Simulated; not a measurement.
A set of 12 reactions (group exchange), with CCSD(T)/CBS values in kJ/mol:

| reaction | ΔE |
| --- | --- |
| `C[Si](C)([SiH3])Cl` + `C/C=N/C` → `C[Si](C)(C)Cl` + `C/N=C\[SiH3]` | -9.9 |
| `BCB[SiH2]F` + `C[SiH](O)O` → `O[SiH](O)C[SiH2]F` + `BCB` | -41.6 |
| `C[SiH](Cl)C#CO` + `C[SiH3]` → `C[SiH2][SiH](C)Cl` + `C#CO` | 54.3 |
| `O[SiH](O)[CH2][GeH3]` + `CC(F)Br` → `C[CH]([GeH3])Br` + `O[SiH](O)CF` | 57.1 |
| `C/C=C\F` + `[AlH3]` → `C/C=[CH]/[AlH2]` + H–F | -94.2 |
| `C[SiH2][AlH][AlH2]` + `BC` → `C[BH][AlH][SiH2]C` + `[AlH3]` | 37.8 |
| `C[Si](C)([SiH3])Cl` + `CCOC#N` → `C[Si](C)(Cl)C#N` + `CCO[SiH3]` | -206.6 |
| `OBSCO` + `CS[SiH3]` → `CS[SiH2]BO` + `OCS` | 110.1 |
| `F[C@H](Cl)[Si@@H]1CO1` + `O[SiH3]` → `O[SiH2][SiH]1CO1` + `FCCl` | -23.4 |
| `O=C(F)C(F)(F)F` + `[SnH4]` → `F[C](F)(F)[SnH3]` + `O=CF` | -18.1 |
| `O[SiH](F)[AlH2]` + `O=CCCl` → `O[Si](F)([AlH2])CCl` + `C=O` | -37.1 |
| `CB[SiH]([SiH3])Cl` + `B1C[SiH2]1` → `[SiH3]B1C[SiH2]1` + `CB[SiH2]Cl` | 7.1 |

Isolated molecules relaxed with PBE0-D4/def2-TZVP; ΔE leaves out vibrations. CCSD(T)/CBS adds triple-zeta CCSD(T) − MP2 to the extrapolated MP2 energy (def2 sets, frozen cores). This one scheme is used for every species. Double bonds are as drawn, so ΔE can hold a change between cis and trans. Functionals use def2-TZVPP. B3LYP here is the variant with VWN-RPA as its local correlation; programs differ in this. Elements past krypton have def2 core potentials. For Br, Ge, Sn outer-core shells are correlated without core-valence functions, which leaves a few kJ/mol of doubt a bond. Scalar relativity is left out up to krypton. Each species was taken in one conformer, which may not be the lowest. Close contacts that the SMILES don't draw, and that count in the energies: Cl···Al 2.57 Å in `O[Si](F)([AlH2])CCl`.

Task: Give the mean, mean absolute and largest difference (level minus CCSD(T)/CBS, kJ/mol) for: PBE-D4, PBE0-D4, ωB97X-V, ωB97M-V, B2PLYP, r2SCAN, PBE0, B3LYP, HF/def2-TZVPP, MP2/def2-TZVPP, SCS-MP2/def2-TZVPP, CCSD(T)/def2-TZVPP, SCS-MP2/def2-QZVPP, HF/CBS(def2). (An estimate is asked.)

Result: The calculation gave: 
| level | mean | mean absolute | largest |
| --- | --- | --- | --- |
| PBE-D4 | 6.0 | 10.7 | 46.6 |
| PBE0-D4 | 5.5 | 9.0 | 34.9 |
| ωB97X-V | 4.3 | 5.3 | 20.1 |
| ωB97M-V | 1.7 | 5.0 | 14.1 |
| B2PLYP | 3.6 | 3.9 | 12.2 |
| r2SCAN | 6.0 | 6.9 | 22.5 |
| PBE0 | 6.8 | 9.6 | 33.2 |
| B3LYP | 5.8 | 6.2 | 22.0 |
| HF/def2-TZVPP | 7.0 | 10.3 | 26.6 |
| MP2/def2-TZVPP | 0.3 | 5.3 | 10.8 |
| SCS-MP2/def2-TZVPP | 1.3 | 5.2 | 11.8 |
| CCSD(T)/def2-TZVPP | 2.0 | 2.4 | 9.1 |
| SCS-MP2/def2-QZVPP | 0.0 | 4.6 | -14.1 |
| HF/CBS(def2) | 6.7 | 10.4 | 26.7 |

The largest T1 diagnostic in the set is 0.016, for `O=CF` (customary mark 0.02).

CCSD(T)/CBS is a level of theory with its own doubt, and the functionals carry their triple-zeta basis error, so these figures describe this set and don't rank the functionals.

Wall-clock times of runs on species here (2 to 15 atoms): PBE-D4/def2-TZVPP single point (46 runs), 0.2 to 14 s each on 2 to 4 threads, plus one NVIDIA H100 GPU for 4 of the runs; B97M-V/def2-TZVPP single point (33 runs), 0.45 to 16 s each on 2 to 4 threads; CCSD(T)/def2-QZVPP single point (8 runs), 0.75 to 33 s each on 2 to 4 threads, plus one NVIDIA H100 GPU for 2 of the runs; wB97M-V/def2-TZVPP single point (46 runs), 0.55 to 20 s each on 2 to 4 threads, plus one NVIDIA H100 GPU for 4 of the runs; PBE0-D4/def2-TZVP relaxation (45 runs), 0.76 s to 2.1 min each on 2 to 4 threads, plus one NVIDIA H100 GPU for 5 of the runs; PBE0-D4/def2-TZVP vibrational analysis (33 runs), 1.2 s to 4.8 min each on 2 to 4 threads. They ran on various AMD EPYC, Arm Neoverse and Intel Xeon processors (where recorded). Some hosts and some GPUs were shared, and the program was a development build.
